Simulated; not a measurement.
Reactions of CH$_{8}$Si$_{2}$Te, SMILES `C[SiH2][Te][SiH3]`.

Calculated with an electronic-structure code (gas phase, PBE0-D4/def2-TZVP geometries, no zero-point term in ΔE). CCSD(T)/CBS adds triple-zeta CCSD(T) − MP2 to the extrapolated MP2 energy (def2 sets, frozen cores). This one scheme is used for every species, atoms too. Functionals use def2-TZVPP. Open shells (•) are unrestricted, without spin–orbit coupling. Spin–orbit coupling would lower the free atoms: a little for C, Si; strongly for Te. def2 core potentials past Kr. For Ga, Te outer-core shells are correlated without core-valence functions, so the limit isn't a true one: a few kJ/mol of doubt a bond, and 10 to 20 or more in all where bonds break to atoms. Scalar relativity is left out up to krypton. One conformer a species, not always the lowest.

| reaction | CCSD(T)/CBS(def2) (kJ/mol) |
| --- | --- |
| `C[SiH2][Te][SiH3]` → `[SiH3]`• + `C[SiH2][Te]`• | 309 |
| `C[SiH2][Te][SiH3]` + `CCl` → `[SiH3][Te]CCl` + `C[SiH3]` | 116 |
| `C[SiH2][Te][SiH3]` → C• + 8 H• + 2 Si• + Te• | 3781 |
| `C[SiH2][Te][SiH3]` → `[SiH3]C([SiH3])[TeH]` | 150 |
| `C[SiH2][Te][SiH3]` + `[CH3][AlH2]` → `[CH3][AlH][Te][SiH3]` + `C[SiH3]` | -67 |
| `C[SiH2][Te][SiH3]` + `[SH][GaH2]` → `C[SiH2][S][GaH2]` + `[SiH3][TeH]` | 4 |
| `C[SiH2][Te][SiH3]` → `C[SiH]` + `[SiH3][TeH]` | ? |
| `C[SiH2][Te][SiH3]` + H₂ → `[SiH3][TeH]` + `C[SiH3]` | ? |
| `C[SiH2][Te][SiH3]` → `C[SiH2][TeH]` + `[SiH2]` | ? |
| `C[SiH2][Te][SiH3]` → `C[SiH2]`• + `[SiH3][Te]`• | 319 |

Fill in the missing values. (Best estimate.)

Computed: `C[SiH2][Te][SiH3]` → `C[SiH]` + `[SiH3][TeH]`: +306.3 kJ/mol; `C[SiH2][Te][SiH3]` + H₂ → `[SiH3][TeH]` + `C[SiH3]`: +52.7 kJ/mol; `C[SiH2][Te][SiH3]` → `C[SiH2][TeH]` + `[SiH2]`: +302.0 kJ/mol.

Largest T1 diagnostic: 0.015, for `[SiH3]`•.

Wall times of runs on species here (2 to 12 atoms): PBE0-D4/def2-TZVPP single point (18 runs), 0.05 to 11 s each on 2 to 4 threads; PBE0-D4/def2-TZVP vibrational analysis (16 runs), 0.15 s to 2.9 min each on 2 to 4 threads, plus one NVIDIA H100 GPU for one of the runs. They ran on various AMD EPYC, Arm Neoverse and Intel Xeon processors (where recorded). Some hosts and some GPUs were shared, and the program was a development build.
